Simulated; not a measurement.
Isolated molecules relaxed with PBE0-D4/def2-TZVP; ΔE leaves out vibrations. CBS: MP2 limit from def2 TZ/QZ plus the TZ coupled-cluster correction, frozen cores. This one scheme is used for every species. Double bonds are as drawn, so ΔE can hold a change between cis and trans. Functionals use def2-TZVPP. One conformer a species, not always the lowest.

Consider the ligand exchange at the Si–C bond: `O/C([SiH3])=C\Cl` + NH₃ → `N[SiH3]` + `O/C=C\Cl`.

`O/C([SiH3])=C\Cl`:

Z-matrix (Å, degrees):
```
Si
C 1 1.875
H 1 1.484 2 107.3
H 1 1.484 2 109.9 3 -119.9
H 1 1.484 2 109.9 3 119.9
C 2 1.335 1 120.7 3 -0.0
O 2 1.350 1 115.6 3 180.0
Cl 6 1.729 2 120.9 1 180.0
H 6 1.078 2 123.9 1 -0.0
H 7 0.969 2 108.5 1 -180.0
```

NH₃:

Z-matrix (Å, degrees):
```
N
H 1 1.013
H 1 1.013 2 107.1
H 1 1.013 2 107.1 3 -114.5
```

`N[SiH3]`:

```xyz
7

N    -0.549    0.871    0.279
Si    0.242   -0.592   -0.160
H    -0.712    1.578   -0.420
H    -0.354    1.294    1.172
H    -0.427   -1.125   -1.375
H     1.700   -0.481   -0.468
H     0.100   -1.544    0.972
```

`O/C=C\Cl`:

```xyz
7

O     0.268   -0.684   -1.334
C    -0.445   -0.443   -0.226
C    -0.125    0.401    0.749
Cl    1.334    1.321    0.669
H     1.064   -0.136   -1.306
H    -1.361   -1.020   -0.176
H    -0.735    0.560    1.623
```

CCSD(T)/CBS gives -9.7 kcal/mol.

(1) Another level gave -10.5 kcal/mol. Which?
A. PBE0-D4/def2-TZVPP
B. HF/def2-TZVPP
C. ωB97X-V/def2-TZVPP
D. PBE-D4/def2-TZVPP

Largest T1 diagnostic among the species: 0.013.

Answers

(1) C. ωB97X-V -10.5, HF/def2-TZVPP -14.4, PBE-D4 -8.1, PBE0-D4 -9.3 kcal/mol.

In def2-TZVPP, CCSD(T) changes the Hartree–Fock value by +4.7 kcal/mol (the triples alone add +0.9 kcal/mol) and MP2 changes it by +4.6 kcal/mol. From PBE to PBE0 (25 % exact exchange), in def2-TZVPP and without D4, ΔE moves by −1.1 kcal/mol.

CCSD(T)/CBS has its own doubt, a few kJ/mol and more with outer-core shells, so smaller differences from it don't rank the levels.

Wall-clock times of runs on species here (4 to 10 atoms): PBE0-D4/def2-TZVPP single point (4 runs), 0.46 to 2.5 s each; PBE-D4/def2-TZVPP single point (4 runs), 0.65 to 2.1 s each; wB97X-V/def2-TZVPP single point (4 runs), 1.8 to 6.5 s each; PBE0-D4/def2-TZVP relaxation (4 runs), 2.4 to 19 s each; PBE0-D4/def2-TZVP vibrational analysis (3 runs), 7.5 to 75 s each; CCSD(T)/def2-TZVPP single point (4 runs), 1.6 to 47 s each. They ran on 2 to 4 threads of various AMD EPYC and Arm Neoverse processors. The hosts were shared, and the program was a development build.
